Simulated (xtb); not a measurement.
xtb input (GFN1-xTB):

```bash
xtb mol.xyz --gfn 1 --opt tight --chrg 0 --uhf 0
```
mol.xyz:
```
4

La     0.03573822    -0.30860268     0.08254766
F      2.13136139    -0.78223000     0.06698704
F     -0.94720024    -0.63086990     1.96567731
Cl    -0.74673699     1.78283836    -1.35289388
```

From its output:

```
-4- optimizer_ancopt: Could not relax/optimize structure
-3- optimizer_relax: SCF not converged, aborting...
-2- xtb_calculator_singlepoint: Electronic structure method terminated
-1- scf: Self consistent charge iterator did not converge
########################################################################
```

The run did not converge; its last values are not results.
